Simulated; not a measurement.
All-electron atom: Pm II in [Kr] 4d10 4f5 5s2 5p5 6s1 6p1 (not the ground configuration). Method: scalar-relativistic Kohn-Sham, B86b exchange with PBE correlation, spin-unpolarised, spherical densities, finite nucleus; Fermi nuclear charge, rms radius 4.962 fm; computed with a radial shooting solver on a logarithmic mesh with Libxc functionals.

Normalised radial functions P(r) = r R(r), r in bohr:

r,5d,6p
0.002579,0.0000,0.0014
0.003051,0.0000,0.0019
0.00358,0.0001,0.0025
0.004235,0.0001,0.0033
0.00497,0.0002,0.0044
0.00588,0.0002,0.0058
0.0069,0.0004,0.0075
0.008097,0.0006,0.0097
0.009578,0.0009,0.0127
0.01124,0.0014,0.0163
0.0133,0.0022,0.0210
0.0156,0.0033,0.0263
0.01846,0.0051,0.0330
0.02166,0.0076,0.0403
0.02562,0.0116,0.0487
0.03007,0.0170,0.0568
0.03557,0.0250,0.0647
0.04174,0.0356,0.0704
0.04938,0.0505,0.0727
0.05794,0.0687,0.0696
0.068,0.0911,0.0594
0.08044,0.1184,0.0396
0.09439,0.1459,0.0122
0.1117,0.1727,-0.0235
0.131,0.1908,-0.0592
0.155,0.1945,-0.0904
0.1819,0.1761,-0.1047
0.2152,0.1278,-0.0949
0.2525,0.0530,-0.0581
0.2987,-0.0490,0.0049
0.3505,-0.1537,0.0742
0.4114,-0.2443,0.1319
0.4866,-0.2987,0.1567
0.5711,-0.2913,0.1313
0.6755,-0.2128,0.0534
0.7927,-0.0776,-0.0523
0.9377,0.1061,-0.1653
1.1,0.2935,-0.2426
1.302,0.4728,-0.2642
1.528,0.6017,-0.2149
1.807,0.6747,-0.0941
2.121,0.6801,0.0661
2.509,0.6271,0.2481
2.944,0.5375,0.4019
3.455,0.4292,0.5097
4.087,0.3107,0.5503
4.796,0.2058,0.5114
5.673,0.1170,0.4069
6.657,0.0592,0.2836
7.875,0.0244,0.1657
9.242,0.0087,0.0838
10.93,0.0023,0.0334
12.83,0.0005,0.0112
15.18,0.0001,0.0027
17.81,0.0000,0.0005
21.07,0.0000,0.0001
24.72,0.0000,0.0000

5d (empty): eigenvalue -10.671 eV, 2 radial nodes at r = 0.277, 0.854 bohr, <r> = 2.51 bohr, 90 % of the charge inside 3.89 bohr. 6p: eigenvalue -6.801 eV, 4 radial nodes at r = 0.100, 0.295, 0.735, 1.99 bohr, <r> = 4.54 bohr, 90 % of the charge inside 6.52 bohr.

Timing: the calculation behind this took 0.22 s (wall time) on one thread (processor not recorded).
